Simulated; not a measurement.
The numbers below are computed, except where a source is named.
Spin polarisation of the 6d1 shell in Ac. Start: [Rn] 6d(up 0.5, down 0.5) 7s2; electrons of 6d are moved from spin down to spin up, other shells keep equal spins. Code: a radial shooting solver on a logarithmic mesh with Libxc functionals. Model: scalar-relativistic Kohn-Sham, LDA (Slater exchange, Perdew-Wang correlation), spin-polarised, spherical densities, finite nucleus; Fermi nuclear charge, rms radius of each element as measured or else 0.836 A^(1/3) + 0.57 fm.

| moment (Bohr magnetons) | E - E(0) (eV) | e(6d up) (eV) | e(6d down) (eV) | 7s down minus up (eV) |
|---|---|---|---|---|
| 0 | 0.000 | -2.378 | -2.378 | 0.000 |
| 0.25 | -0.006 | -2.422 | -2.331 | 0.079 |
| 0.5 | -0.023 | -2.463 | -2.282 | 0.159 |
| 0.75 | -0.051 | -2.501 | -2.229 | 0.239 |
| 1 | -0.091 | -2.536 | -2.172 | 0.320 |

At moment 1 the spin-polarisation energy is -0.091 eV and the 6d exchange splitting 0.363 eV, that is 0.363 eV per Bohr magneton; E = -I m^2/4 would give I = 0.363 eV.

Time and hardware: 5 timed runs behind this needed 0.38 to 0.39 s of wall time each (median 0.38 s), on one thread (processor not recorded).
